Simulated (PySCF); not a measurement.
Static polarisabilities and like-pair C6 coefficients by linear response at CAM-B3LYP/def2-SVPD (PySCF, frozen core in the response, non-relativistic, gas phase), PBE0-D3(BJ)/def2-SVP geometries, one conformer each; atomic units unless stated. Spin–orbit coupling is left out although an atom past zinc is present.

| species | electrons | α |
| --- | --- | --- |
| `CCSCC(F)(F)F` | 74 | 72.4 |
| `O=C(O)c1ccc[se]1` | 84 | 89.5 |
| `C#Cc1ccc([NH3+])cc1` | 62 | 98.9 |
| `COCC1=CON=C1` | 60 | 70.1 |
| `Cl[C](Cl)(Cl)[GeH3]` | 92 | 85.1 |

Estimate each like-pair C6, largest first.

| species | C6 | ω̄ = 4·C6/(3α²) (eV) |
| --- | --- | --- |
| `C#Cc1ccc([NH3+])cc1` | 3456 | 12.8 |
| `O=C(O)c1ccc[se]1` | 2939 | 13.3 |
| `Cl[C](Cl)(Cl)[GeH3]` | 2763 | 13.9 |
| `CCSCC(F)(F)F` | 2403 | 16.6 |
| `COCC1=CON=C1` | 2205 | 16.3 |

The order is that of α. London's effective excitation energy ω̄ runs from 12.8 to 16.6 eV here.

Run times: 5 timed runs behind this (TDDFT CAM-B3LYP/def2-SVPD; inputs of 8 to 17 atoms) took 28 s to 2.7 min of wall time each (median 73 s), on one thread of Intel Xeon at 2.8 GHz (where recorded). Some hosts were shared with other jobs, which can slow a run.
